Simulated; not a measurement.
trans-NiH2(CO)2 (C₂H₂NiO₂). Charge 0, multiplicity 1. Geometry PBE0-D4/def2-SVP, basis def2-TZVP.

```tsv
run	HOMO (eV)	LUMO (eV)
A	-6.06	-3.43
B	-6.15	-3.54
C	-6.41	-3.81
D	-7.96	-2.57
```

Another isomer (singlet) lies 0.69 eV lower at PBE0-D4/def2-TZVP; other spin states weren't run for this one.

Q: The runs used LDA (SPW92), PBE, PBE0, revPBE. Estimate which is which.

A: A revPBE (0 % exact exchange); B PBE (0 % exact exchange); C LDA (SPW92) (0 % exact exchange); D PBE0 (25 % exact exchange). Exact exchange lowers occupied and raises empty levels; among semilocal functionals meta-GGAs tend to open the gap a little, and such runs are hard to tell apart. The gap grows from 2.59 eV (LDA (SPW92)) to 5.39 eV (PBE0).

Timing: 4 timed runs behind this (inputs of 7 atoms) needed 1.4 to 3.8 s of wall time each, on 2 threads of Arm Neoverse V1. The hosts were shared with other jobs. The program was a development build.
